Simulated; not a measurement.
Reactions of B2ClH4NO (`BOB(N)Cl`).

Gas-phase electronic energies from the program, PBE0-D4/def2-TZVP geometries. CBS: MP2 limit from def2 TZ/QZ plus the TZ coupled-cluster correction, frozen cores. This one scheme is used for every species. Functionals use def2-TZVPP. Each species was taken in one conformer, which may not be the lowest.

| reaction | PBE-D4 (eV) | r2SCAN-D4 (eV) | PBE0-D4 (eV) | ωB97M-V (eV) |
| --- | --- | --- | --- | --- |
| `BOB(N)Cl` + `FCSC[SiH3]` → `BCSCF` + `NB(Cl)O[SiH3]` | 0.40 | 0.31 | 0.34 | 0.31 |
| `BOB(N)Cl` + `OC=S` → `NB(Cl)OC=S` + `BO` | -0.08 | -0.06 | -0.08 | -0.08 |
| `BOB(N)Cl` + `[SiH3]C1=C[SiH2]O1` → `BC1=C[SiH2]O1` + `NB(Cl)O[SiH3]` | 0.27 | 0.20 | 0.24 | 0.22 |
| `BOB(N)Cl` + `O=CC[SiH3]` → `BCC=O` + `NB(Cl)O[SiH3]` | 0.34 | 0.26 | 0.30 | 0.30 |
| `BOB(N)Cl` + HCl → `NB(Cl)Cl` + `BO` | 0.06 | 0.12 | 0.10 | 0.14 |

(1) Give the CCSD(T)/CBS values in the same order. (An estimate is asked.)

Largest T1 diagnostic: 0.018, for `OC=S`.

Answers

(1) The calculation gave: 0.30, -0.08, 0.19, 0.27, 0.16 eV.

Wall-clock times of runs on species here: CCSD(T)/def2-TZVPP single point (13 runs), 0.25 s to 4.3 min each. They ran on 2 to 4 threads of various AMD EPYC, Arm Neoverse and Intel Xeon processors (where recorded), plus one NVIDIA H100 GPU for one of the runs. Some shared hosts and GPUs; development build.
